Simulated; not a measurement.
F2+, 7 electrons, occupied as [He] 2p3 3p2 (not the ground configuration). Calculated with a radial shooting solver on a logarithmic mesh with Libxc functionals: scalar-relativistic Kohn-Sham, RPBE, spin-unpolarised, spherical densities, finite nucleus; Fermi nuclear charge, rms radius 2.8976 fm.

Local quantities along the radius. ELF = 1/(1 + alpha^2) is the electron localisation function; alpha = (tau - tau_W)/tau_unif compares the Pauli kinetic energy density with that of the uniform gas. tau is taken from the large components.

```
   r/bohr * ELF (the largest magnitude, 1, reaches the edge; | marks zero)
 0.005566 |                                                      *
 0.007019 |                                                      *
 0.008852 |                                                      *
  0.01125 |                                                      *
  0.01419 |                                                      *
   0.0179 |                                                      *
  0.02257 |                                                      *
  0.02846 |                                                      *
   0.0359 |                                                      *
  0.04563 |                                                      *
  0.05755 |                                                      *
  0.07258 |                                                      *
  0.09153 |                                                      *
   0.1154 |                                                      *
   0.1456 |                                                     *
   0.1851 |                                                 *
   0.2334 |                                 *
   0.2943 |              *
   0.3712 |        *
   0.4681 |            *
   0.5903 |                    *
   0.7504 |                        *
   0.9464 |                  *
    1.193 |     *
    1.505 | *
    1.898 |    *
    2.413 |                   *
    3.043 |                      *
    3.838 |             *
     4.84 |   *
    6.104 *
    7.697 *
```

On this mesh the ELF has minima near r = 0.37, 1.5 bohr, which separate the shells, and maxima near 0.75 (0.45), 2.7 (0.43).

Self-consistent cycle (total energy in hartree, residual of the potential): 1: -92.930111, 8e-01; 2: -92.960258, 5e-01; 3: -92.980104, 4e-02; 4: -92.980253, 2e-03; 5: -92.980254, 7e-04; 6: -92.980254, 7e-05; 7: -92.980254, 5e-06; 8: -92.980254, 3e-06; 9: -92.980254, 2e-07; 10: -92.980254, 1e-07; 11: -92.980254, 3e-08; 12: -92.980254, 4e-09; 13: -92.980254, 9e-10.

Run time: the calculation behind this needed 0.06 s on one thread of Arm Neoverse N1. The host was shared with other jobs.
